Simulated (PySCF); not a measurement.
One of the candidates below gave these computed data.

All candidates are C5H8Si.

* Polarisability: 88.6 au [CAM-B3LYP/def2-SVPD]
* Triplet: lowest triplet excitation (Tamm–Dancoff): 4.44 eV [TDA CAM-B3LYP/def2-SVPD]
* Dipole: 1.61 D [CAM-B3LYP/def2-SVPD]
* UV, strongest line: among the 10 lowest singlet transitions: S5 at 6.63 eV (187 nm, f = 0.274) [TDDFT CAM-B3LYP/def2-SVPD]
* NMR, other nuclei: isotropic shieldings of nuclei other than C and H, by class: 495 (1 Si) ppm [GIAO PBE0/pcSseg-1]
* Rotational structure: rotational constants A, B, C: 9.534, 1.181, 1.158 GHz [PBE0-D3(BJ)/def2-SVP]
* UV, first state: lowest singlet excitation: 5.44 eV (228 nm, f = 0.001) [TDDFT CAM-B3LYP/def2-SVPD]
* 13C NMR: chemical shifts (computed TMS as zero) by class: 110.8 (1 C), 81.2 (1 C), 6.0 (1 C), -4.5 (2 C) ppm [GIAO PBE0/pcSseg-1]
* 1H NMR: chemical shifts (computed TMS as zero) by class: 3.17 (1 H), 1.92 (3 H), 0.62 (2 H), 0.40 (2 H) ppm [GIAO PBE0/pcSseg-1]

The electronic properties come from PySCF, for the isolated species, density fitting. Levels stand in brackets. Geometry: PBE0-D3(BJ)/def2-SVP; no solvent, vibrations or thermal averaging. NMR classes are plain means over equivalent atoms (diastereotopic ones count apart unless rotation or inversion swaps them), as if these changed places fast.

Question: Which candidate is it?
A. `C#CCC(=C)[SiH3]`
B. `C#C[C@]1(C)C[SiH2]1`
C. `CC#C[SiH]1CC1`
D. `CC1=CC=C[SiH2]1`
E. `C[SiH]1C=CC=C1`

Answer: C. It is `CC#C[SiH]1CC1`. Numbering: `[CH3:1][C:2]#[C:3][SiH:4]1[CH2:5][CH2:6]1`. Its formula, C5H8Si, gives 3 degrees of unsaturation: 1 ring and 2 π bonds in the structure found. 5 carbons fall into 4 classes; from least to most shielded: alkyne carbon [C2] (110.8 ppm), alkyne carbon [C3] (81.2 ppm), propargylic carbon [C1] (6.0 ppm), ring sp3 carbon bound to silicon [C5/C6] (-4.5 ppm, 2 C). Hydrogen classes from least to most shielded: 1 H on an SiH silicon, Si4 (3.17 ppm), 3 H on a propargylic carbon, C1 (1.92 ppm), 2 H on 2 like atoms (sp3 carbon bound to silicon), C5/C6 (0.62 ppm), 2 H on 2 like atoms (sp3 carbon bound to silicon), C5/C6 (0.40 ppm). The other shieldings belong to: 495 ppm, SiH silicon [Si4]. By its constants the optimised geometry is a nearly prolate symmetric top.

The others, at the same levels:
- `C[SiH]1C=CC=C1` fails: it has 3 carbon classes against 4; its computed 13C shifts are 156.8 (2 C), 137.9 (2 C), -6.6 (1 C) ppm, 1H shifts are 7.13 (2 H), 6.34 (2 H), 4.70 (1 H), 0.32 (3 H) ppm and lowest singlet excitation is 4.47 eV (277 nm, f = 0.056) (against 5.44 eV).
- `C#C[C@]1(C)C[SiH2]1` fails: its computed lowest singlet excitation is 5.65 eV (219 nm, f = 0.102) (against 5.44 eV), static isotropic polarisability is 86.9 au (against 88.6 au) and rotational constant A is 4.160 GHz (against 9.534 GHz).
- `C#CCC(=C)[SiH3]` fails: it has 5 carbon classes against 4; its computed 13C shifts are 148.3 (1 C), 139.7 (1 C), 83.9 (1 C), 78.2 (1 C), 31.7 (1 C) ppm, 1H shifts are 5.97 (1 H), 5.92 (1 H), 4.26 (3 H), 3.10 (2 H), 2.04 (1 H) ppm and lowest singlet excitation is 6.36 eV (195 nm, f = 0.003) (against 5.44 eV).
- `CC1=CC=C[SiH2]1` fails: it has 5 carbon classes against 4; its computed 13C shifts are 158.9 (1 C), 151.1 (1 C), 149.8 (1 C), 130.6 (1 C), 21.3 (1 C) ppm, 1H shifts are 7.08 (1 H), 6.77 (1 H), 6.13 (1 H), 4.54 (2 H), 2.18 (3 H) ppm and lowest singlet excitation is 4.34 eV (285 nm, f = 0.084) (against 5.44 eV).

Each candidate is one conformer, not necessarily the lowest. The conformers computed, where there is a choice (atom-mapped SMILES and torsion angles):
- `[CH:1]#[C:2][CH2:3][C:4](=[CH2:5])[SiH3:6]`: C2–C3–C4–C5 -130°

Wall times with 14 atoms in the input: PBE0/pcSseg-1 NMR shielding (4 runs), 13 to 26 s each; PBE0-D3(BJ)/def2-SVP geometry optimisation (2 runs), 71 to 72 s each; TDDFT CAM-B3LYP/def2-SVPD (5 runs), 60 s to 2.8 min each. They ran on one thread of Arm Neoverse N1 or Arm Neoverse V1. Each time covers all that its run computed. The hosts were shared with other jobs, which can slow a run.
